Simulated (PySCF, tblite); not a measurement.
Isomers of C7H14NOP, one GFN2-xTB conformer each. Single-point energies are computed at PBE0/pcSseg-1 (PySCF, gas phase, no added dispersion term), electronic only.

```csv
SMILES,GFN2-xTB relative energy (kJ/mol)
CC(=O)C/P=C(/C)N(C)C,173.9
CCP1(=N)CCC(=O)CC1,83.3
CCC(C)(C)[P@H](=O)CC#N,7.2
CCCP(CO)CCC#N,217.1
CN=P1(C)CCC(=O)CC1,104.4
CC(C)C[P@@](C)(=O)CC#N,7.9
CC(C)(C)[P@@](C)(=O)CC#N,0.0
```

Conformers: `[CH3:1][C:2](=[O:3])[CH2:4]/[P:5]=[C:6](/[CH3:7])[N:8]([CH3:9])[CH3:10]` with C1–C2–C4–P5 -75°, C2–C4–P5–C6 -57°; `[CH3:1][CH2:2][P:3]1(=[NH:4])[CH2:5][CH2:6][C:7](=[O:8])[CH2:9][CH2:10]1` with C1–C2–P3–N4 49°, C2–P3–C5–C6 169°, P3–C5–C6–C7 -65°, C5–C6–C7–O8 -113°, C6–C7–C9–C10 -64°; `[CH3:1][CH2:2][C:3]([CH3:4])([CH3:5])[P@H:6](=[O:7])[CH2:8][C:9]#[N:10]` with C1–C2–C3–C4 -175°, C2–C3–P6–O7 -40°, C3–P6–C8–C9 -53°; `[CH3:1][CH2:2][CH2:3][P:4]([CH2:5][OH:6])[CH2:7][CH2:8][C:9]#[N:10]` with C1–C2–C3–P4 176°, C2–C3–P4–C5 -176°, C3–P4–C5–O6 70°, P4–C5–O6–H 62°, C3–P4–C7–C8 179°; `[CH3:1][N:2]=[P:3]1([CH3:4])[CH2:5][CH2:6][C:7](=[O:8])[CH2:9][CH2:10]1` with N2–P3–C5–C6 -65°, P3–C5–C6–C7 -62°, C5–C6–C7–O8 -116°, C6–C7–C9–C10 -67°; `[CH3:1][CH:2]([CH3:3])[CH2:4][P@@:5]([CH3:6])(=[O:7])[CH2:8][C:9]#[N:10]` with C1–C2–C4–P5 -65°, C2–C4–P5–C6 -155°, C4–P5–C8–C9 49°; `[CH3:1][C:2]([CH3:3])([CH3:4])[P@@:5]([CH3:6])(=[O:7])[CH2:8][C:9]#[N:10]` with C2–P5–C8–C9 63°.

Problem. What does PBE0/pcSseg-1 give for the same structures?

Solution. 
```tsv
SMILES	PBE0/pcSseg-1 E (Eh)	PBE0/pcSseg-1 (kJ/mol)	GFN2-xTB (kJ/mol)	point group
CC(C)C[P@@](C)(=O)CC#N	-745.85561	0.0	7.9	C1
CC(C)(C)[P@@](C)(=O)CC#N	-745.85416	3.8	0.0	C1
CCC(C)(C)[P@H](=O)CC#N	-745.83497	54.2	7.2	C1
CCP1(=N)CCC(=O)CC1	-745.83041	66.2	83.3	C1
CN=P1(C)CCC(=O)CC1	-745.81672	102.1	104.4	C1
CCCP(CO)CCC#N	-745.80645	129.1	217.1	C1
CC(=O)C/P=C(/C)N(C)C	-745.80089	143.7	173.9	C1
```

GFN2-xTB puts CC(C)(C)[P@@](C)(=O)CC#N lowest instead; measured from each level's own lowest isomer, the values differ by up to 88.0 kJ/mol (CCCP(CO)CCC#N: 217.1 against 129.1). As drawn, the lowest has a C≡N group and a P=O bond, which the highest lacks; the highest has a C=O bond, which the lowest lacks. Neighbours about 10 kJ/mol apart or less (CC(C)C[P@@](C)(=O)CC#N and CC(C)(C)[P@@](C)(=O)CC#N) can change places with a better method, another conformer or zero-point energy.

Problem. Which frontier levels, dipoles and rotational constants go with these structures?

Solution. 
```tsv
SMILES	HOMO (eV, PBE0/pcSseg-1)	LUMO (eV)	dipole (D)	A, B, C (MHz)
CC(C)C[P@@](C)(=O)CC#N	-8.01	0.37	0.80	1400, 831.2, 686.3
CC(C)(C)[P@@](C)(=O)CC#N	-7.81	0.39	1.50	1451, 994.1, 834.4
CCC(C)(C)[P@H](=O)CC#N	-7.98	0.27	1.64	1644, 866.5, 723.3
CCP1(=N)CCC(=O)CC1	-6.55	-0.51	3.63	2275, 740.9, 704.5
CN=P1(C)CCC(=O)CC1	-6.05	-0.52	3.32	1867, 805.9, 763.7
CCCP(CO)CCC#N	-7.12	0.16	3.25	1259, 575.1, 420.7
CC(=O)C/P=C(/C)N(C)C	-5.47	-0.73	2.01	1468, 922.3, 752.8
```

Problem. What happens when harmonic zero-point energies from GFN2-xTB frequencies are added?

Solution. 
```csv
SMILES,ZPE (kJ/mol),electronic (kJ/mol),with ZPE (kJ/mol)
CC(C)C[P@@](C)(=O)CC#N,519.0,0.0,0.0
CC(C)(C)[P@@](C)(=O)CC#N,517.9,3.8,2.7
CCC(C)(C)[P@H](=O)CC#N,519.0,54.2,54.2
CCP1(=N)CCC(=O)CC1,522.3,66.2,69.5
CN=P1(C)CCC(=O)CC1,519.8,102.1,102.9
CCCP(CO)CCC#N,519.8,129.1,129.9
CC(=O)C/P=C(/C)N(C)C,521.5,143.7,146.1
```

The zero-point energies span 4.4 kJ/mol. The order is unchanged.

Problem. As an exercise, what shares would exp(−E/RT) give at 2000 K from these electronic energies alone (no entropy, no degeneracies)?

Solution. RT = 16.629 kJ/mol: CC(C)C[P@@](C)(=O)CC#N 53.9 %, CC(C)(C)[P@@](C)(=O)CC#N 42.9 %, CCC(C)(C)[P@H](=O)CC#N 2.1 %, CCP1(=N)CCC(=O)CC1 1.0 %, CN=P1(C)CCC(=O)CC1 0.1 %, CCCP(CO)CCC#N under 0.1 %, CC(=O)C/P=C(/C)N(C)C under 0.1 %.

Wall times with 24 atoms in the input: PBE0/pcSseg-1 NMR shielding in PySCF (7 runs), 58 s to 1.9 min each. They ran on one thread of various Arm Neoverse processors. The times give a sense of scale. The hosts were shared with other jobs, which can slow a run.
